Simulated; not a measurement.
`N#CCCO` + `BO` → `BOCCO` + `C#N`  (substitution at a C–C bond)

Isolated molecules relaxed with PBE0-D4/def2-TZVP; ΔE leaves out vibrations. CBS: MP2 limit from def2 TZ/QZ plus the TZ coupled-cluster correction, frozen cores. This one scheme is used for every species. DFT in def2-TZVPP. B3LYP here is the variant with VWN-RPA as its local correlation; programs differ in this. Each species was taken in one conformer, which may not be the lowest.

Problem. Is it downhill or uphill in electronic energy at CCSD(T)/CBS, and by how much? (Best estimate.)

Solution. The program gave: Uphill: ΔE = +0.74 eV.

Problem. What do these levels give: PBE0-D4, B3LYP-D4, SCS-MP2/def2-TZVPP, HF/def2-QZVPP, HF/CBS(def2), CCSD/CBS(def2)? (An estimate is asked.)

Solution. Computed: PBE0-D4 0.83, B3LYP-D4 0.75, SCS-MP2/def2-TZVPP 0.76, HF/def2-QZVPP 0.75, HF/CBS(def2) 0.75, CCSD/CBS(def2) 0.75 eV.

Largest T1 diagnostic among the species: 0.014.

Wall-clock times of runs on species here (3 to 12 atoms): PBE0-D4/def2-TZVPP single point (4 runs), 0.3 to 2.9 s each; MP2/def2-QZVPP single point (2 runs), 17 to 37 s each. They ran on 2 to 4 threads of Arm Neoverse V1 (where recorded). Some hosts were shared, and the program was a development build.
